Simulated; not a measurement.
An input meant for Cd(OMe)2 (C₂H₆CdO₂) (charge 0, singlet).

```yaml
crystal:
  periodic: [false, false, false]
  atoms:
    - {symbol: Cd, position_ang: [0.005340, 0.000628, 0.000370]}
    - {symbol: O, position_ang: [0.002969, -0.171388, 1.968747]}
    - {symbol: C, position_ang: [0.089902, -1.399414, 2.637323]}
    - {symbol: H, position_ang: [-0.744831, -2.096325, 2.410298]}
    - {symbol: H, position_ang: [0.053830, -1.209563, 3.727568]}
    - {symbol: H, position_ang: [1.034522, -1.950911, 2.443410]}
    - {symbol: O, position_ang: [0.008020, 0.172617, -1.968079]}
    - {symbol: C, position_ang: [-0.091227, 1.399247, -2.637409]}
    - {symbol: H, position_ang: [-1.034233, 1.949326, -2.432021]}
    - {symbol: H, position_ang: [-0.069404, 1.207705, -3.727740]}
    - {symbol: H, position_ang: [0.745102, 2.098098, -2.422456]}
basis:
  gaussian: {orbitals: def2-mTZVP, final_grid: {core_spheres: 8, valence_spheres: 7, degree: 23}}
hamiltonian: {xc: {name: M06-2X}}
scf: {omitted_lower_state_checks: [starts]}
```

```sh
$ dft run in.yaml --threads 4 --pin off --events-out ev --progress --plain --max-ram 3916MiB
```

It prints (some lines left out):

```
Error: YAML parse error: error: line 17 column 19: hamiltonian.xc: no functional is named "M06-2X"; the names, which are not case-sensitive, are SVWN5, SPW92, PBE, PBE0, PBEsol, revPBE, revPBE0, RPBE, rPW86-PBE, HSE06, wPBEh, LC-wPBE, HISS, HF, BLYP, B3LYP, B3LYP5, BHLYP, CAM-B3LYP, r2SCAN, r2SCANh, r2SCAN0, r2SCAN50, B97, wB97, wB97X, wB97X-V, B97M-V, wB97M-V, B2PLYP, B2GP-PLYP, PBE0-DH, PBE-QIDH
15 | basis:
16 |   gaussian: {orbitals: def2-mTZVP, final_grid: {core_spheres: 8, valence_spheres: 7…
17 | hamiltonian: {xc: {name: M06-2X}}
18 | scf: {omitted_lower_state_checks: [starts]}
```

(1) What is wrong with this run?

## Answers

(1) The method's name isn't one that the program takes here. The input was rejected before any iteration.

Cost: the calculation behind this (11 atoms in its input) lasted 0.05 s of wall time on 4 threads of Arm Neoverse V1. The host was shared, so the time is rough. The program was a development build.
